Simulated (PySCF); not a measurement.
Several molecules and their computed UV-vis stick spectra, shuffled. Method used: TDDFT wB97X-D/def2-SVPD, vertical, gas phase, core orbitals frozen in the response in PySCF 2.14.0, density-fitted response routines. Geometries: GFN2-xTB; one conformer of each isolated species. Triplets are in the Tamm–Dancoff approximation.

A. `C=C1OCC=C[SiH2]O1`
B. `Cc1ccccc1`
C. `C#CC(C)=C=CC`
D. `C#CCC(=C)C=C`

Lowest singlet levels (six at most, fewer where fewer were computed) with oscillator strengths:

1. 226 nm (f 0.000); 220 nm (f 0.000); 213 nm (f 0.354); 206 nm (f 0.000); 185 nm (f 0.002); 181 nm (f 0.002); T1 3.82 eV
2. 226 nm (f 0.003); 200 nm (f 0.016); 175 nm (f 0.511); 174 nm (f 0.740); 171 nm (f 0.003); 165 nm (f 0.000); T1 4.25 eV
3. 209 nm (f 0.015); 186 nm (f 0.003); 183 nm (f 0.162); 182 nm (f 0.104); 177 nm (f 0.396); 165 nm (f 0.002); T1 4.35 eV
4. 211 nm (f 0.505); 194 nm (f 0.035); 192 nm (f 0.046); 180 nm (f 0.003); 177 nm (f 0.001); 176 nm (f 0.001); T1 3.39 eV

Question: Match each spectrum to its molecule.

Answer: 1 = C, 2 = B, 3 = A, 4 = D.
- A: S1 at 5.92 eV, HOMO→LUMO (94%); Löwdin shares by element: HOMO carbon 62% or more, oxygen 24%; LUMO carbon 61% or more, silicon 15% (atoms not listed hold the other 23%); HOMO -8.58 and LUMO 1.14 eV.
- B: S1 at 5.49 eV, HOMO→LUMO (49%), HOMO-1→LUMO+1 (30%), HOMO→LUMO+1 (11%); Löwdin shares by element: HOMO carbon 67% or more (atoms not listed hold the other 33%); LUMO carbon 66% or more (atoms not listed hold the other 34%); HOMO -8.74 and LUMO 1.56 eV.
- C: S1 at 5.50 eV, HOMO-1→LUMO (62%), HOMO→LUMO+1 (29%); Löwdin shares by element: HOMO carbon 82% or more (atoms not listed hold the other 18%); LUMO carbon 69% or more (atoms not listed hold the other 31%); HOMO -8.52 and LUMO 1.26 eV.
- D: S1 at 5.87 eV, HOMO→LUMO (96%); Löwdin shares by element: HOMO carbon 85% or more; LUMO carbon 78% or more (atoms not listed hold the other 22%); HOMO -8.67 and LUMO 0.81 eV.
B and C have S1 within 0.01 eV of each other; their strongest listed levels stand at 7.14 eV (f 0.740) and 5.82 eV (f 0.354).
A and D have S1 within 0.06 eV of each other; their strongest listed levels stand at 6.99 eV (f 0.396) and 5.87 eV (f 0.505).

Run times: 4 timed runs behind this (TDDFT wB97X-D/def2-SVPD; inputs of 15 to 16 atoms) took 29 to 99 s of wall time each, on one thread of Arm Neoverse N1 or Arm Neoverse V1 (where recorded). Some hosts were shared with other jobs.
